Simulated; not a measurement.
Program: an electronic-structure code. Geometries: PBE0-D4/def2-TZVP. ΔE: electronic, gas phase. CCSD(T)/CBS adds triple-zeta CCSD(T) − MP2 to the extrapolated MP2 energy (def2 sets, frozen cores). This one scheme is used for every species. DFT in def2-TZVPP. HSE06 is defined as in plane-wave codes. Elements past krypton have def2 core potentials. For Te outer-core shells are correlated without core-valence functions, which leaves a few kJ/mol of doubt a bond. Each species was taken in one conformer, which may not be the lowest.

Reaction (β-hydride elimination): `CCB1C[Te]1` → `B1C[Te]1` + `C=C`

| level | ΔE (kJ/mol) |
| --- | --- |
| ωB97X-V | 164.1 |
| revPBE | 134.8 |
| HSE06 | 164.4 |
| MP2/def2-TZVPP | 164.8 |

(1) What does CCSD(T)/CBS give? (Estimate.)

Largest T1 diagnostic among the species: 0.018.

## Answers

(1) Computed: +151.7 kJ/mol. The listed levels differ from it by 12.4, -16.9, 12.7, 13.1 kJ/mol.

From BLYP to BHLYP (50 % exact exchange), in def2-TZVPP and without D4, ΔE moves by +28.5 kJ/mol. In def2-TZVPP, CCSD(T) changes the Hartree–Fock value by +24.7 kJ/mol (the triples alone add +0.4 kJ/mol) and MP2 changes it by +39.2 kJ/mol.

CCSD(T)/CBS has its own doubt, a few kJ/mol and more with outer-core shells, so smaller differences from it don't rank the levels.

Wall-clock times of runs on species here (6 to 12 atoms): PBE0-D4/def2-TZVPP single point (3 runs), 0.5 to 3.5 s each; PBE0-D4/def2-TZVP vibrational analysis (3 runs), 12 s to 3.6 min each. They ran on 2 to 4 threads of various AMD EPYC and Arm Neoverse processors. The hosts were shared, so the times are rough. The program was a development build.
